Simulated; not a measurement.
Results of a calculation; reference values are marked as such.
Correlation energies from several functionals, in hartree. Species: In+ [Kr] 4d10 5s2; No [Rn] 5f14 7s2. Code: a radial shooting solver on a logarithmic mesh with Libxc functionals. Model: non-relativistic Kohn-Sham, exchange-only B88, spin-polarised, spherical densities, point nucleus. Every spin shell is full or empty, so the densities are truly spherical. Functionals are evaluated on that one density, not self-consistently.

functional      In+       No
PW92        -4.6138  -10.971
PZ          -4.6121  -10.984
PBE         -2.5663  -6.6117
PBEsol      -2.9058  -7.3593
LYP         -2.4516  -5.6492
P86         -2.9100  -7.4025
AM05        -4.2961  -10.391
OP (B88)    -2.3788  -5.5635
TPSS        -2.5691  -6.6091
revTPSS     -2.6005  -6.6583
SCAN        -2.5683  -6.6869
r2SCAN      -2.5838  -6.6933
B95         -3.1292  -8.2679
Tao-Mo      -2.4796  -6.4929

Timing: of two timed runs behind this, the shorter needed 0.31 s of wall time and the longer 0.48 s, on one thread (processor not recorded).
